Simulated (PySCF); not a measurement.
Constitutional and geometric isomers with formula C2H6BN. Isolated molecules, 0 K electronic values unless said otherwise. One relaxed conformer stands for each flexible species; it need not be the lowest. Strings in code marks are SMILES. All members: neutral, multiplicity 1. Level: B3LYP-D3(BJ)/def2-TZVP (PySCF). B3LYP has the VWN-RPA correlation part, as in Gaussian. Delta-SCF ions had no search for a lower state.  The removal energy is E(N − 1 electrons) − E(N electrons) at the parent's geometry; ε(HOMO) is measured against the vacuum level.

```
species                                                −ε(HOMO) (eV)  vertical ionisation energy (Delta-SCF) (eV)
-----------------------------------------------------  -------------  -------------------------------------------
`[H]/B=C(\C)N` (C–C–N–H torsion 173°)                           4.99                                         7.38
`[H]/B=C/NC` (B–C–N–C torsion 11°)                              5.03                                     withheld
`C=BCN` (C–B–C–N torsion -130°, B–C–N–H torsion 167°)           6.16                                         8.63
`B/C=C/N` (H–B–C–C torsion 0°, C–C–N–H torsion 0°)              6.41                                         8.74
`B/C=N\C` (H–B–C–N torsion 32°)                                 6.84                                         9.31
`[H]/N=C(\B)C` (H–B–C–N torsion 87°)                            7.14                                         9.59
```

Q: Fit vertical ionisation energy (Delta-SCF) = a + b·x to the 5 complete rows by least squares, with x = −ε(HOMO) in eV. Give a, b and the rms residual, and predict the withheld value.

A: Means of the 5 rows: x̄ = 6.308, ȳ = 8.73 eV. Σ(x − x̄)² = 2.7447 and Σ(x − x̄)(y − ȳ) = 2.8192, so b = 1.027 and a = ȳ − b·x̄ = 2.252 eV. The rms residual is 0.051 eV. At x = 5.03 the line gives 7.42 eV. The run for `[H]/B=C/NC` (B–C–N–C torsion 11°) gave 7.39 eV, so the line is off by 0.03 eV, within twice the rms residual.

Codes: PySCF.
